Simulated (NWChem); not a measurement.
System: CH8GaP; SMILES of its parts P.[GaH2][CH3]

NWChem input:

```
start job
memory heap 200 mb stack 900 mb global 1100 mb
geometry units angstroms noautosym nocenter noautoz
  Ga    -0.601979     0.674425     0.015428
  H     -1.432215     0.610378     1.372244
  H     -1.408406     0.550972    -1.351744
  C      1.190166     1.557805     0.013022
  H      1.039912     2.657996     0.009772
  H      1.783708     1.302696    -0.887782
  H      1.782966     1.308971     0.916137
  P      0.117174    -1.789150     0.074897
  H      0.897083    -2.286566     1.167913
  H      0.918554    -2.333175    -0.979679
  H     -0.886855    -2.808470     0.086903
end
basis spherical
  Ga library def2-svp
  H library def2-svp
  C library def2-svp
  P library def2-svp
end
dft
  xc xcamb88 1.00 lyp 0.81 vwn_5 0.19 hfexch 1.00
  cam 0.33 cam_alpha 0.19 cam_beta 0.46
  iterations 150
end
property
  efieldgrad
end
task dft property
```

NWChem printed, in part:

```
             Northwest Computational Chemistry Package (NWChem) 7.3.0
             --------------------------------------------------------

                             Geometry "geometry" -> ""
                             -------------------------

 Output coordinates in angstroms (scale by  1.889725989 to convert to a.u.)

  No.       Tag          Charge          X              Y              Z
 ---- ---------------- ---------- -------------- -------------- --------------
    1 Ga                  31.0000    -0.60197900     0.67442500     0.01542800
    2 H                    1.0000    -1.43221500     0.61037800     1.37224400
    3 H                    1.0000    -1.40840600     0.55097200    -1.35174400
    4 C                    6.0000     1.19016600     1.55780500     0.01302200
    5 H                    1.0000     1.03991200     2.65799600     0.00977200
    6 H                    1.0000     1.78370800     1.30269600    -0.88778200
    7 H                    1.0000     1.78296600     1.30897100     0.91613700
    8 P                   15.0000     0.11717400    -1.78915000     0.07489700
    9 H                    1.0000     0.89708300    -2.28656600     1.16791300
   10 H                    1.0000     0.91855400    -2.33317500    -0.97967900
   11 H                    1.0000    -0.88685500    -2.80847000     0.08690300

 Effective nuclear repulsion energy (a.u.)     257.4109385505

                              NWChem Property Module
                              ----------------------

  itol2e modified to match energy
  convergence criterion.

                                 NWChem DFT Module
                                 -----------------

 Summary of "ao basis" -> "ao basis" (spherical)
 ------------------------------------------------------------------------------
       Tag                 Description            Shells   Functions and Types
 ---------------- ------------------------------  ------  ---------------------
 Ga                         def2-svp                12       32   5s4p3d
 H                          def2-svp                 3        5   2s1p
 C                          def2-svp                 6       14   3s2p1d
 P                          def2-svp                 8       18   4s3p1d

  itol2e modified to match energy
  convergence criterion.

[...]

          -----------------------
          Electric field gradient
          -----------------------

 1 a.u. = 0.324123 10**(16) esu/cm**3  ( or statvolts/cm**2 ) = 0.97174 10**(22) v/m**2

 ------------------------------------------------------------
   Atom      X         Y         Z
 ------------------------------------------------------------
    1 Ga  -1.13758   1.27448   0.02915
 ------------------------------------------------------------

 Electric field gradient in molecular frame (a.u.)
         XX             YY             ZZ             XY             XZ             YZ
 ------------------------------------------------------------------------------------------
        0.781139      -1.926051       1.144912       0.983779      -0.024452       0.075512

 Principal components (a.u.) and orientation
 of principal axis w.r.t. absolute frame                      Asymmetry parameter eta
 --------------------------------------------------------------------------------------
       -2.247646       1.146770       1.100876                       0.020418

       -0.309009      -0.005445       0.951044
        0.950771       0.022824       0.309051
       -0.023390       0.999725      -0.001876

 ------------------------------------------------------------
   Atom      X         Y         Z
 ------------------------------------------------------------
    2 H   -2.70649   1.15345   2.59317
 ------------------------------------------------------------

 Electric field gradient in molecular frame (a.u.)
         XX             YY             ZZ             XY             XZ             YZ
 ------------------------------------------------------------------------------------------
        0.013145       0.053213      -0.066357      -0.002102       0.077962       0.007481

 Principal components (a.u.) and orientation
 of principal axis w.r.t. absolute frame                      Asymmetry parameter eta
 --------------------------------------------------------------------------------------
       -0.114451       0.061469       0.052982                       0.074148

       -0.521402       0.818174      -0.242346
       -0.044562       0.257512       0.965247
        0.852147       0.514081      -0.097808

 ------------------------------------------------------------
   Atom      X         Y         Z
 ------------------------------------------------------------
    3 H   -2.66150   1.04119  -2.55443
 ------------------------------------------------------------

 Electric field gradient in molecular frame (a.u.)
         XX             YY             ZZ             XY             XZ             YZ
 ------------------------------------------------------------------------------------------
        0.015839       0.052302      -0.068141      -0.005277      -0.076325      -0.012759

 Principal components (a.u.) and orientation
 of principal axis w.r.t. absolute frame                      Asymmetry parameter eta
 --------------------------------------------------------------------------------------
       -0.114385       0.061434       0.052951                       0.074161

        0.506424       0.827172      -0.243560
        0.081741       0.235135       0.968519
        0.858402      -0.510390       0.051464

 ------------------------------------------------------------
   Atom      X         Y         Z
 ------------------------------------------------------------
    4 C    2.24909   2.94382   0.02461
 ------------------------------------------------------------

[...]
```

Level: CAM-B3LYP/def2-SVP. Coordinates come from a PBE-D3(BJ)/def2-SVP optimisation. NWChem prints the field gradient with the sign opposite to the second derivative of the potential.
